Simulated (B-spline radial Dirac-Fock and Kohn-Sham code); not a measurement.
Method: Dirac-Fock densities. Computed with a radial atomic solver.

Question: This computed X-ray form factor belongs to an atom or ion in its tabulated ground configuration. Which?

| sin θ/λ (Å⁻¹) | f₀ |
| --- | --- |
| 0.15 | 28.325 |
| 0.25 | 27.199 |
| 0.3 | 26.475 |
| 0.4 | 24.794 |
| 0.5 | 22.916 |
| 0.6 | 20.961 |
| 0.9 | 15.420 |
| 1.2 | 11.158 |
| 2.5 | 5.048 |

Answer: Ru¹⁵⁺, with 29 electrons in [Ar] 3d10 4s1. f₀ tends to the number of electrons as s goes to zero, which the first rows give only roughly, and the rate of fall reflects the nuclear charge, 44.

Question: This computed X-ray form factor belongs to an atom or ion in its tabulated ground configuration. Which?

| sin θ/λ (Å⁻¹) | f₀ |
| --- | --- |
| 0.08 | 67.596 |
| 0.15 | 66.601 |
| 0.23 | 64.799 |
| 0.35 | 61.022 |
| 0.52 | 54.343 |
| 0.64 | 49.356 |
| 2.63 | 13.917 |
| 3.22 | 11.608 |
| 4.84 | 6.788 |

Answer: Np²⁵⁺, with 68 electrons in [Xe] 4f14. f₀ tends to the number of electrons as s goes to zero, which the first rows give only roughly, and the rate of fall reflects the nuclear charge, 93.

Question: This computed X-ray form factor belongs to an atom or ion in its tabulated ground configuration. Which?

| sin θ/λ (Å⁻¹) | f₀ |
| --- | --- |
| 0.06 | 35.928 |
| 0.16 | 35.492 |
| 0.25 | 34.784 |
| 0.4 | 33.038 |
| 0.99 | 23.439 |
| 1.25 | 19.805 |
| 1.57 | 16.392 |
| 3.13 | 7.225 |
| 6.25 | 3.446 |

Answer: Yb³⁴⁺, with 36 electrons in [Ar] 3d10 4s2 4p6. f₀ tends to the number of electrons as s goes to zero, which the first rows give only roughly, and the rate of fall reflects the nuclear charge, 70.

Question: This computed X-ray form factor belongs to an atom or ion in its tabulated ground configuration. Which?

```
sin θ/λ (Å⁻¹)      f₀
         0.05  21.966
          0.2  21.463
          0.4  19.964
          0.6  17.801
          0.8  15.356
          1.4   9.223
          1.8   7.044
          3.5   3.697
            5   2.039
```

Answer: Rh²³⁺, with 22 electrons in [Ar] 3d4. f₀ tends to the number of electrons as s goes to zero, which the first rows give only roughly, and the rate of fall reflects the nuclear charge, 45.

Question: This computed X-ray form factor belongs to an atom or ion in its tabulated ground configuration. Which?

```tsv
sin θ/λ (Å⁻¹)	f₀
0.05	38.932
0.2	37.936
0.45	34.122
0.5	33.143
0.6	31.082
0.7	28.970
1.2	20.067
2.5	9.821
3	7.553
```

Answer: Tm³⁰⁺, with 39 electrons in [Kr] 4d3. f₀ tends to the number of electrons as s goes to zero, which the first rows give only roughly, and the rate of fall reflects the nuclear charge, 69.
